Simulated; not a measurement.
Values are calculated unless marked as measured or tabulated.
Valence configurations of Lr+ (all share [Rn]). Level of theory: Dirac Kohn-Sham, LDA (Slater exchange, Perdew-Wang correlation), spin-unpolarised, spherical densities, finite nucleus; open shells fill j = l - 1/2 first; Fermi nuclear charge, rms radius 5.95 fm (estimated from 0.836 A^(1/3) + 0.57 fm) (a radial shooting solver on a logarithmic mesh with Libxc functionals). Energies are relative to 5f14 7s2; eigenvalues in eV.

valence,E (eV),e(5f5/2),e(5f7/2),e(6d3/2),e(7p1/2),e(7s1/2)
5f14 7s2,0.000,-21.163,-18.501,-,-,-11.737
5f14 6d0.5 7s1.5,1.434,-20.401,-17.741,-8.486,-,-11.426
5f14 7s1.5 7p0.5,2.191,-21.768,-19.104,-,-7.685,-12.091
5f14 6d1 7s1,2.938,-19.693,-17.035,-8.062,-,-11.134
5f14 7s1 7p1,4.407,-22.359,-19.694,-,-7.968,-12.429
5f14 7p2,8.925,-23.503,-20.835,-,-8.490,-
5f13 6d1 7s2,11.309,-26.175,-23.401,-10.322,-,-12.468
5f13 7s2 7p1,14.266,-29.122,-26.340,-,-8.847,-13.805
5f12 6d1 7s2 7p1,30.127,-34.223,-31.330,-13.641,-9.196,-14.408
5f12 7s2 7p2,35.118,-37.323,-34.421,-,-10.158,-15.706

NIST lists [Rn] 5f14 7s2 as the ground configuration; this level of theory agrees among the configurations tried. The energies are those of spherical spin-averaged densities, not of single terms.

Timing: 10 timed runs behind this took 0.27 to 0.58 s of wall time each (median 0.31 s), on one thread (processor not recorded).
